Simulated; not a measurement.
C2H9GeN can be A, `C[CH2][GeH2][NH2]`, or B, `CC[NH][GeH3]`.

Gas-phase electronic energies from the program, PBE0-D4/def2-TZVP geometries. CCSD(T)/CBS adds triple-zeta CCSD(T) − MP2 to the extrapolated MP2 energy (def2 sets, frozen cores). DFT in def2-TZVPP. B3LYP here is the variant with VWN-RPA as its local correlation; programs differ in this. For Ge outer-core shells are correlated without core-valence functions, which leaves a few kJ/mol of doubt a bond. Scalar relativity is left out up to krypton. Each species was taken in one conformer, which may not be the lowest.

(1) Which isomer does CCSD(T)/CBS put lower? Give the gap. (Estimate.)

(2) Give E(B) − E(A) in kcal/mol with MP2/def2-TZVPP, BLYP-D4, LDA (SPW92), PBE-D4, PBE0-D4, B3LYP-D4, HF/def2-TZVPP. (Best estimate.)

(3) Does the order hold for the free energy at 298.15 K (harmonic terms from PBE0-D4)? (An estimate is asked.)

Largest T1 diagnostic: 0.010.

Results:

(1) The calculation gave: A, by 13.8 kcal/mol.

(2) The program gave: MP2/def2-TZVPP 14.7, BLYP-D4 12.2, LDA (SPW92) 11.1, PBE-D4 12.7, PBE0-D4 12.9, B3LYP-D4 12.4, HF/def2-TZVPP 11.3. None reverses the order clearly.

(3) The program gave: Yes: G(B) − G(A) = +13.3 kcal/mol, for one conformer each.

In def2-TZVPP, CCSD(T) changes the Hartree–Fock value by +2.3 kcal/mol (the triples alone add +0.2 kcal/mol) and MP2 changes it by +3.4 kcal/mol. Leaving LDA and LC-ωPBE aside and taking each functional with its dispersion term where it has one, the values, not all of them listed here, spread over 1.5 kcal/mol, from B97M-V to PBE-QIDH. LDA lies −1.5 kcal/mol from PBE without D4.

Wall-clock times of runs on species here (13 atoms): BLYP-D4/def2-TZVPP single point (2 runs), 2.7 to 4.3 s each on 2 to 4 threads; PBE0-D4/def2-TZVPP single point (2 runs), 4 to 4.8 s each on 2 to 4 threads; B97M-V/def2-TZVPP single point (2 runs), 13 s each on 2 to 4 threads; CCSD(T)/def2-TZVPP single point (2 runs), 6 s to 5.6 min each on 2 to 4 threads, plus one NVIDIA H100 GPU for one of the runs. They ran on AMD EPYC 7R13 or Arm Neoverse V1. The hosts and some GPUs were shared, and the program was a development build.
